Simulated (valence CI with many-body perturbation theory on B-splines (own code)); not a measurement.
**Valence orbitals of Ds59+**

Computed by configuration interaction combined with many-body perturbation theory (CI+MBPT): five valence electrons over a frozen Dirac-Fock core [Kr] 4d10, a basis of 7 s, 7 p, 7 d, 7 f, 4 g, 2 h functions for each j, with the one-electron correlation potential Σ1 (screened to all orders), the two-electron term Σ2, the three-electron term Σ3, Breit, model QED; selected single and double excitations, second order for the rest, scaled by the run's own slope (own B-spline code, finite nucleus).

The last digits are not significant, and no measured levels were compared; by estimate large intervals hold to a few tenths of a per cent, small ones and those within an open d or f shell to about a per cent. Among the levels kept, up to 960 cm⁻¹ of a level comes from second order outside the variational space, and about a tenth of that is noise between levels of different J, which matters for small intervals. Only levels of the ground parity were solved; by the run's estimate the other parity begins above the list, which can be wrong where configurations are misplaced. The start configuration was taken from a lighter ion of the sequence.

These are the spectroscopic orbitals of the CI (the correlating ones are not listed), shaped by the core and the other valence electrons. h is the expectation value of the core's Dirac-Fock operator, without the valence repulsion; Σ1 is computed up to l = 3 at one energy for each symmetry, that of its lowest orbital but kept below the first core excitation, so for empty shells it is not the orbital's own correlation shift; Breit and QED include the response of the core.

```csv
Orbital,h (hartree),Σ1 (cm⁻¹),Breit (cm⁻¹),QED (cm⁻¹),⟨r⟩ (bohr)
5s1/2,-122.44,-22988,28619,20016,0.4068
6s1/2,-78.66,-8039,14151,10159,0.6347
7s1/2,-54.905,-4049,8068,5950,0.9103
5p1/2,-118.37,-23078,42927,4183,0.4081
6p1/2,-76.503,-8407,22231,2214,0.6380
7p1/2,-53.613,-4264,12530,1303,0.9185
5p3/2,-106.42,-15219,17901,4287,0.4575
6p3/2,-70.261,-6478,9764,2373,0.6968
7p3/2,-49.923,-3476,6888,1431,0.9882
5d3/2,-100.4,-16865,15870,-661,0.4560
6d3/2,-66.978,-7239,8921,-344,0.7025
7d3/2,-47.939,-3913,5428,-200,1.001
5d5/2,-98.214,-15428,10646,126,0.4676
6d5/2,-65.801,-6700,5928,93.6,0.7160
7d5/2,-47.228,-3633,3693,64.6,1.017
4f5/2,-151.02,-33498,15238,-3038,0.2305
5f5/2,-91.451,-17536,6874,-1037,0.4511
4f7/2,-149.43,-31587,6338,-1908,0.2346
5f7/2,-90.776,-16704,3189,-602,0.4554
5g7/2,-84.829,,548,-457,0.4235
5g9/2,-84.6,,-871,-277,0.4256
```

Among the shells of the start configuration 4f5, Σ1 is largest in size for 4f5/2, where it is 0.10 % of h.

Lowest root of each symmetry, sizes in configuration state functions:

| J | Parity | Roots | Reference | Variational | Second order | Change by selected CI (cm⁻¹) | Change by second order (cm⁻¹) |
| --- | --- | --- | --- | --- | --- | --- | --- |
| 1/2 | odd | 10 | 47 | 26559 | 11810 | -12119 | -22 |
| 3/2 | odd | 21 | 88 | 26538 | 45410 | -11630 | -287 |
| 5/2 | odd | 27 | 114 | 25289 | 198744 | -12461 | -348 |
| 7/2 | odd | 30 | 125 | 24245 | 209425 | -10894 | -578 |
| 9/2 | odd | 29 | 121 | 23775 | 89401 | -11226 | -944 |
| 11/2 | odd | 26 | 106 | 23588 | 82452 | -11334 | -809 |
| 13/2 | odd | 20 | 81 | 23344 | 68516 | -11089 | -787 |
| 15/2 | odd | 16 | 59 | 24709 | 49343 | -10710 | -478 |
| 17/2 | odd | 9 | 36 | 24416 | 31087 | -10009 | -154 |
| 19/2 | odd | 5 | 20 | 24342 | 14391 | -10185 | -53 |
| 21/2 | odd | 3 | 9 | 21200 | 3841 | -9960 | -4 |
| 23/2 | odd | 1 | 3 | 10654 | 4029 | -9803 | -5 |

Timing: the calculation behind this took 5.5 min (wall time) on one thread of Intel Xeon at 2.3 GHz. The host was shared, so the time is rough.
